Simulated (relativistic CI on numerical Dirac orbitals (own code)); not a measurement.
Radial Dirac CI calculation of Ne VII.

Command:

```sh
python run_levels.py task.json out
```

Input:

```
atom Ne  Z=10  charge=6  electrons=4
nucleus A=20  rms_radius_fm=3.0055
hamiltonian dirac-coulomb  breit=on  qed=on  c_scale=1
orbitals kli  potential=per-configuration
slater_scale 1
correlation none
mixing on
grid step=0.0125 r_max=12.6
scf mixing=0.05 start=green max_iterations=150 tolerance=2e-08 node_fill=0.05
configurations
  [He] 2s2
  [He] 2s 2p
end
```

Output:

```
SCF 1: [He] 2s2
 iter      energy (Ha)   residual   last orbital (Ha)
    1      -109.791808   9.24e-01     -9.15441
    2      -109.838795   8.77e-01     -9.05805
    3      -110.254982   1.24e-02     -7.50394
    4      -110.254943   6.89e-03     -7.51278
    5      -110.254943   4.13e-04     -7.48995
    6      -110.254942   5.95e-05     -7.49074
    7      -110.254942   4.55e-06     -7.49088
    8      -110.254942   7.39e-07     -7.49089
    9      -110.254942   3.51e-09     -7.49089
SCF 2: [He] 2s 2p
 iter      energy (Ha)   residual   last orbital (Ha)
    1      -109.142211   9.48e-01     -8.92643
    2      -109.201603   8.99e-01     -8.80954
    3      -109.723971   3.84e-02     -7.08592
    4      -109.724161   3.55e-02     -7.07726
    5      -109.725352   1.95e-04     -6.96524
    6      -109.725352   1.91e-04     -6.96530
    7      -109.725351   8.27e-06     -6.96546
    8      -109.725351   6.25e-06     -6.96545
    9      -109.725351   3.99e-07     -6.96544
   10      -109.725351   1.87e-08     -6.96544
orbital energies (Ha): 1s -39.1322  2s -7.4909
configuration averages (Ha): Dirac-Coulomb, Breit, QED
  2s2                           -110.254942    0.013884    0.011125
  2s 2p                         -109.725351    0.013851    0.010628
levels: no., configuration, term, J, E (cm-1), weight
   1 2s2                    1S   0                0.0  1.00
   2 2s 2p                  3P*  0            86454.9  1.00
   3 2s 2p                  3P*  1            86900.0  1.00
   4 2s 2p                  3P*  2            87878.4  1.00
   5 2s 2p                  1P*  1           202268.1  1.00
lowest total energy -110.229934 Ha
end: converged
```

Against the reference input this run has: SCF mixing 0.05. The reference run ends at -110.229934 Ha with Breit and QED terms. The change (SCF mixing 0.05) leaves the energy and the levels as they were.

Run time about 0.033 s of CPU on one thread of Neoverse-V2 (shared host).
